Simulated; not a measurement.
Results of a calculation; reference values are marked as such.
Polarisability of the americium ion Am+, [Rn] 5f7 7s1, at imaginary frequency. Code: a radial shooting solver on a logarithmic mesh with Libxc functionals. Model: scalar-relativistic Kohn-Sham, exchange-only LDA, spin-polarised, spherical densities, finite nucleus; open shells are filled with parallel spins first (spin-orbit coupling, left out, can overturn this in heavy ions); Fermi nuclear charge, rms radius 5.9048 fm. Response by self-consistent Sternheimer equations with the Hartree and adiabatic exchange-only LDA kernel, the relativistic mass of each level held fixed and spin-orbit coupling left out.

w (hartree)  alpha1(iw) (bohr^3)
0.00266                    60.76
0.0143                     60.33
0.0360                     58.07
0.0697                     51.93
0.118                      41.58
0.186                      30.06
0.280                      20.78
0.413                      14.51
0.605                      10.33
0.892                      7.251
1.35                       4.769
2.12                       2.798
3.59                       1.387
6.94                      0.5192
17.5                      0.1156

Static values: alpha1 = 60.78 bohr^3 (9.006 angstrom^3; uncoupled 116.3).

Run time: the run behind this took 4 s of wall time on one thread (processor not recorded).
